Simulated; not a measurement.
Reactions of CH₇BO₃Si (`BO[Si](C)(O)O`).

Computed with an electronic-structure code on PBE0-D4/def2-TZVP structures; ΔE is electronic, products minus reactants. CCSD(T)/CBS adds triple-zeta CCSD(T) − MP2 to the extrapolated MP2 energy (def2 sets, frozen cores). This one scheme is used for every species. DFT in def2-TZVPP. Each species was taken in one conformer, which may not be the lowest.

```csv
reaction,CCSD(T)/CBS(def2) (kJ/mol)
`BO[Si](C)(O)O` + `CCN` → `C[Si](C)(O)O` + `BOCN`,?
`BO[Si](C)(O)O` + `CO[SiH](C)O` → `C[SiH](O)O[Si](C)(O)O` + `BOC`,-33
`BO[Si](C)(O)O` + `N=C([SiH3])Cl` → `C[Si](O)(O)[SiH3]` + `BOC(=N)Cl`,197
`BO[Si](C)(O)O` + `CC(C)=CF` → `BC/C(C)=C\F` + `C[Si](O)(O)O`,133
`BO[Si](C)(O)O` + `C=C=CN` → `BNC=C=C` + `C[Si](O)(O)O`,-19
`BO[Si](C)(O)O` + `N=CCl` → `C[SiH](O)O` + `BOC(=N)Cl`,174
`BO[Si](C)(O)O` + `O[Si](O)(O)F` → `C[Si](O)(O)F` + `BO[Si](O)(O)O`,-1
`BO[Si](C)(O)O` → `BOC` + `O[Si]O`,346
`BO[Si](C)(O)O` + `BS` → `BSB` + `C[Si](O)(O)O`,?
`BO[Si](C)(O)O` + `C=CN[SiH3]` → `BN([SiH3])C=C` + `C[Si](O)(O)O`,?
```

Q: Fill in the missing values. (An estimate is asked.)

A: Computed: `BO[Si](C)(O)O` + `CCN` → `C[Si](C)(O)O` + `BOCN`: +124.9 kJ/mol; `BO[Si](C)(O)O` + `BS` → `BSB` + `C[Si](O)(O)O`: +67.5 kJ/mol; `BO[Si](C)(O)O` + `C=CN[SiH3]` → `BN([SiH3])C=C` + `C[Si](O)(O)O`: -2.1 kJ/mol.

Largest T1 diagnostic: 0.015, for `BS`.

Wall-clock times of runs on species here: PBE0-D4/def2-TZVP vibrational analysis (19 runs), 8 s to 4.1 min each. They ran on 2 to 4 threads of various AMD EPYC, Arm Neoverse and Intel Xeon processors (where recorded), plus one NVIDIA H100 GPU for 3 of the runs. Some shared hosts and GPUs; development build.
